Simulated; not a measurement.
Series: paddlewheels M2(formate)4. Isolated molecules, 0 K electronic values unless said otherwise. Each species was relaxed from one start; no search for lower structures was made at this level. Multiplicities of some members were assumed. In the def2 sets, heavy atoms carry core potentials. All members: neutral, multiplicity 1. Level: B3LYP-D3(BJ)/def2-TZVP // r2SCAN-D4/def2-SVP, beside PBE-D3(BJ)/def2-TZVP // r2SCAN-D4/def2-SVP at the same geometries. B3LYP has the VWN-RPA correlation part, as in Gaussian.

| species | HOMO–LUMO gap, PBE (eV) | HOMO–LUMO gap, B3LYP-D3(BJ) (eV) |
|---|---|---|
| Rh2(HCO2)4 | 1.01 | 3.03 |
| Mo2(HCO2)4 | 2.36 | 3.50 |
| MoW(HCO2)4 | 2.48 | withheld |
| W2(HCO2)4 | 2.64 | 3.73 |
| Zn2(HCO2)4 | 5.23 | 7.44 |

Q: Fit y = a + b·x, y being the HOMO–LUMO gap at the first level, to the 4 complete rows by least squares, with x = the PBE value in eV. Give a, b and the rms residual, and predict the withheld value.

A: Means of the 4 rows: x̄ = 2.81, ȳ = 4.425 eV. Σ(x − x̄)² = 9.3278 and Σ(x − x̄)(y − ȳ) = 10.342, so b = 1.109 and a = ȳ − b·x̄ = 1.309 eV. The rms residual is 0.477 eV. At x = 2.48 the line gives 4.06 eV. The run for MoW(HCO2)4 gave 3.60 eV, so the line is off by 0.46 eV, within twice the rms residual.

Codes: unnamed code.
